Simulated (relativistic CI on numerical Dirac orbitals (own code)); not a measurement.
One change at a time: Np⁴³⁺

Base calculation: Dirac-Coulomb-Breit CI, orbitals from a KLI potential per configuration, QED by a radiative potential, unscaled Slater integrals.

CI space (outside the closed core [Ar] 3d10): 4s²4p⁶4d¹⁰4f⁴, 4s²4p⁶4d⁹4f⁵, 4s²4p⁶4d¹⁰4f³5s, 4s²4p⁵4d¹⁰4f⁵, 4s²4p⁶4d¹⁰4f³5p, 4s²4p⁶4d¹⁰4f²5s², 4s4p⁶4d¹⁰4f⁵, 4s²4p⁶4d¹⁰4f²5s5p, 4s²4p⁶4d¹⁰4f³5d, 4s²4p⁶4d⁹4f⁴5s, 4s²4p⁶4d¹⁰4f²5p², 4s²4p⁶4d¹⁰4f²5s5d, 4s²4p⁶4d⁹4f³5s², 4s²4p⁶4d¹⁰4f³5f, 4s²4p⁶4d¹⁰4f²5p5d, 4s²4p⁶4d¹⁰4f³5g, 4p⁶4d¹⁰4f⁶, 4s²4p⁶4d¹⁰4f³6s, 4s²4p⁶4d¹⁰4f³6p, 4s²4p⁶4d¹⁰4f³6d. Levels of other configurations are missing.

Variants: (1) valence Slater integrals scaled by 0.9; (2) Breit term removed; (3) only the first 3 configurations. Shifts of the energy above 4s²4p⁶4d¹⁰4f⁴ ⁵I4, in cm⁻¹, for the lowest level and the first level of each name with at least 55 % of one term (blank where a level changes its place among those of its configuration and J or its character, or is not in the variant):

| Level | Base | Δ(1) | Δ(2) | Δ(3) |
| --- | --- | --- | --- | --- |
| 4s²4p⁶4d¹⁰4f⁴ ⁵I4 | 0 | 0 | 0 | 0 |
| 4s²4p⁶4d¹⁰4f⁴ ⁵I5 | 91432 | +2487 | +4660 | -415 |
| 4s²4p⁶4d¹⁰4f⁴ ⁵F1 | 131351 | -1689 | +2180 | +785 |
| 4s²4p⁶4d¹⁰4f⁴ ³P0 | 146664 | -14077 | -2953 | +2999 |
| 4s²4p⁶4d¹⁰4f⁴ ⁵D1 | 229032 | -10513 | +1168 | +3037 |
| 4s²4p⁶4d¹⁰4f⁴ ³P1 | 268916 | -3567 | +6713 | +1401 |
| 4s²4p⁶4d¹⁰4f⁴ ³M9 | 275085 | -5085 | +14955 | -481 |
| 4s²4p⁶4d¹⁰4f⁴ ³L8 | 276914 | -4779 | +13900 | -204 |
| 4s²4p⁶4d¹⁰4f⁴ ³I6 | 290430 | -6046 | +10758 | +1050 |
| 4s²4p⁶4d¹⁰4f⁴ ³M10 | 315062 | -8514 | +17585 | -27 |
| 4s²4p⁶4d¹⁰4f⁴ ³L9 | 390603 | -4408 | +18711 | -389 |

At this charge energies of transitions that change n are usually good to better than 1 %, and those within a shell (Δn = 0) to a few per cent.

Ionisation energy from one configuration of each of the two ions, the ground ones as tabulated or assumed: base 2074.95 eV; Breit term removed 2075.76 eV. The NIST ASD value (theoretical) is 2070 ± 100 eV.

LS names give the leading component of a level, which can be under half, so a name can repeat, a term be missing and a line seem to break the LS rules.

Timing: 4 timed runs behind this needed 2.9 to 14 s of wall time each, on one thread (processor not recorded).
